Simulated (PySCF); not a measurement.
Compound: trans-W(AsH3)2(CO)4, C₄H₆As₂O₄W (singlet state).
Bonds: W1–As2, W1–As6, W1–C10, W1–C12, W1–C14, W1–C16, C10–O11, C12–O13, C14–O15, C16–O17. Hydrogens: H3, H4, H5 on As2; H7, H8, H9 on As6.

Method: PBE0-D3(BJ)/def2-SVP geometry optimisation, gas phase, def2 core potentials past Kr in PySCF 2.14.0.

**Question.** What internal coordinates does the optimisation give?

**Answer.** 
```
                    bond  length (Å)
          W1–As2, W1–As6       2.546
 W1–C10 and 3 like bonds       2.050
 As2–H3 and 5 like bonds       1.516
C10–O11 and 3 like bonds       1.149
```

Bonds in one row agree within 0.01 Å and their mean is given. A selection of angles:
```
     angle  degrees
As2–W1–As6    179.6
As2–W1–C10     89.8
As2–W1–C12     90.6
C10–W1–C12    179.5
C10–W1–C14     89.9
W1–C10–O11    179.2
```

All 4 C–O bonds measure 1.149 Å. All 4 C–W bonds measure 2.049 to 2.051 Å. As2 (arsenic bonded to W and 3 H) has angles from 96.6° to 120.8°. W1 (tungsten bonded to 2 As and 4 C) is octahedral (the three widest angles are 179.8°, 179.6° and 179.5°, the others run from 89.7° to 90.6°).

No frequency check.

Cost: the PBE0-D3(BJ)/def2-SVP geometry optimisation behind this (17 atoms in its input) took 2.4 min on 2 threads of Intel Xeon 6975P-C, with a peak memory of 1.7 GiB. The host was shared with other jobs.
